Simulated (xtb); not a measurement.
xtb was given this input for phosphoric acid in its triplet state, an excited state (the ground state is a singlet), at an unrelaxed geometry with one P–OH bond strongly stretched:
```
$ xtb mol.xyz --gfn 2 --uhf 2 --vomega --json

# file mol.xyz
8

O      0.77918714     0.89800259     1.38981789
P     -0.01342712    -0.03654108     0.29402552
O      1.07614325    -0.55931002    -0.64721325
O     -0.93075699    -1.31479553    -0.92120897
O     -0.86101349     1.15096454    -0.32530846
H      1.63291358     0.52824969     1.60995054
H     -0.53564913    -2.18592303    -0.95431307
H     -1.40433700     0.80689686    -1.03471785
```

Task: What vertical electron affinity (with the method's empirical shift) does GFN2-xTB (xtb 6.7.1) give, starting from this triplet?

Result: 2.88 eV

Task: What vertical ionisation energy (with the method's empirical shift) does GFN2-xTB give, starting from this triplet?

Result: 8.53 eV
